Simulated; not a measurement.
Values are calculated unless marked as measured or tabulated.
Species: Tb III. Configuration: [Xe] 4f9.

Level of theory: Dirac Kohn-Sham, PBEsol, spin-unpolarised, spherical densities, finite nucleus; open shells fill j = l - 1/2 first; Fermi nuclear charge, rms radius 5.06 fm (a radial shooting solver on a logarithmic mesh with Libxc functionals).

Energy parts (eV):
| part | energy |
|---|---|
| total | -318738.48 |
| kinetic | 348508.14 |
| electron-nucleus | -783868.05 |
| Hartree | 123505.32 |
| exchange-correlation | -6883.89 |

Orbitals (lengths in bohr, moments of r in powers of bohr; <r^-3> diverges for s and p1/2; r(max) is where P^2 peaks):
orbital,occ.,eigenvalue (eV),<r>,r(max),<1/r>,<r^-3>,small-component weight
1s1/2,2,-51787.72,0.02151,0.01365,73.07,-,5.87e-02
2s1/2,2,-8592.072,0.09099,0.07770,17.47,-,1.30e-02
2p1/2,2,-8167.323,0.07591,0.05860,17.45,-,1.31e-02
2p3/2,4,-7421.209,0.08285,0.06452,15.35,10440,1.21e-02
3s1/2,2,-1915.759,0.2391,0.2201,6.374,-,4.14e-03
3p1/2,2,-1730.805,0.2287,0.2073,6.291,-,4.08e-03
3p3/2,4,-1576.808,0.2419,0.2198,5.758,2229,3.80e-03
3d3/2,4,-1257.617,0.2141,0.1743,5.639,375.9,3.69e-03
3d5/2,6,-1224.004,0.2182,0.1778,5.507,332.8,3.61e-03
4s1/2,2,-390.0086,0.5417,0.5052,2.664,-,1.32e-03
4p1/2,2,-317.5476,0.5529,0.5089,2.557,-,1.24e-03
4p3/2,4,-283.2199,0.5833,0.5357,2.374,497.3,1.14e-03
4d3/2,4,-163.8125,0.6181,0.5422,2.153,71.17,9.70e-04
4d5/2,6,-157.6159,0.6289,0.5509,2.107,62.05,9.43e-04
4f5/2,6,-17.1375,0.8863,0.5532,1.522,8.442,5.37e-04
4f7/2,3,-16.3516,0.9038,0.5586,1.499,8.086,5.25e-04
5s1/2,2,-61.3070,1.326,1.183,1.004,-,2.70e-04
5p1/2,2,-41.8004,1.493,1.294,0.8820,-,2.12e-04
5p3/2,4,-37.3702,1.592,1.376,0.8181,63.09,1.87e-04

The highest occupied level is 4f7/2 at -16.352 eV. The density falls to 0.001 e/bohr^3 at r = 3.42 bohr. The electron density at the nucleus is 6.857e+05 e/bohr^3. Summed over all electrons, <r^2> = 38.84 bohr^2, which gives a Langevin (diamagnetic) susceptibility term of -30.8 x 10^-6 cm^3/mol. For comparison, the ionisation energy in NIST's Atomic Spectra Database is 21.82 eV (semi-empirical). In exact Kohn-Sham theory the highest level is minus the ionisation energy, but local and semilocal functionals leave it too shallow, through self-interaction and a potential that decays too fast; potentials with the right tail come closer.

Beside tabulated values, note that spin-unpolarised runs miss the spin-polarisation part of the exchange energy of open shells.

Run time: the calculation behind this took 0.14 s of wall time on one thread of Arm Neoverse V2. The host was shared with other jobs.
